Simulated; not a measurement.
Effect of the nuclear size on the actinium ion Ac2+, [Rn] 7s1. All-electron calculation, Dirac Kohn-Sham, BLYP, spin-unpolarised, spherical densities, finite nucleus; Fermi nuclear charge, rms radius 5.6697 fm. Program: a radial shooting solver on a logarithmic mesh with Libxc functionals. The rms radius is varied about that value; shifts are against it.

[
 {"rms radius (fm)": "4.9667", "total energy shift (eV)": "-62.0", "density at nucleus (e/bohr^3)": "5.196e+06", "1s1/2 shift (meV)": "-24200", "2s1/2 shift (meV)": "-3950", "5p1/2 shift (meV)": "-0.232", "6s1/2 shift (meV)": "-10.3", "6p1/2 shift (meV)": "0.770", "7s1/2 shift (meV)": "-1.61", "7p1/2 (empty) shift (meV)": "0.275"},
 {"rms radius (fm)": "5.3862", "total energy shift (eV)": "-25.5", "density at nucleus (e/bohr^3)": "4.98e+06", "1s1/2 shift (meV)": "-9960", "2s1/2 shift (meV)": "-1620", "5p1/2 shift (meV)": "-0.098", "6s1/2 shift (meV)": "-4.23", "6p1/2 shift (meV)": "0.316", "7s1/2 shift (meV)": "-0.662", "7p1/2 (empty) shift (meV)": "0.113"},
 {"rms radius (fm)": "5.6697", "total energy shift (eV)": "0", "density at nucleus (e/bohr^3)": "4.848e+06", "1s1/2 shift (meV)": "0.000", "2s1/2 shift (meV)": "0.000", "5p1/2 shift (meV)": "0.000", "6s1/2 shift (meV)": "0.000", "6p1/2 shift (meV)": "0.000", "7s1/2 shift (meV)": "0.000", "7p1/2 (empty) shift (meV)": "0.000"},
 {"rms radius (fm)": "6.1516", "total energy shift (eV)": "44.7", "density at nucleus (e/bohr^3)": "4.645e+06", "1s1/2 shift (meV)": "17500", "2s1/2 shift (meV)": "2850", "5p1/2 shift (meV)": "0.180", "6s1/2 shift (meV)": "7.43", "6p1/2 shift (meV)": "-0.553", "7s1/2 shift (meV)": "1.16", "7p1/2 (empty) shift (meV)": "-0.198"},
 {"rms radius (fm)": "6.3954", "total energy shift (eV)": "68.0", "density at nucleus (e/bohr^3)": "4.551e+06", "1s1/2 shift (meV)": "26600", "2s1/2 shift (meV)": "4330", "5p1/2 shift (meV)": "0.277", "6s1/2 shift (meV)": "11.3", "6p1/2 shift (meV)": "-0.841", "7s1/2 shift (meV)": "1.77", "7p1/2 (empty) shift (meV)": "-0.301"}
]

Slopes of the eigenvalues against <r^2> in GHz/fm^2, as finite differences over the two radii next to the reference (eigenvalue slopes, not the field-shift constants of lines): 1s1/2 751000, 2s1/2 123000, 5p1/2 7.60, 6s1/2 319, 6p1/2 -23.8, 7s1/2 49.9, 7p1/2 (empty) -8.52.

Cost: 5 timed runs behind this took 0.15 s of wall time each, on one thread (processor not recorded).
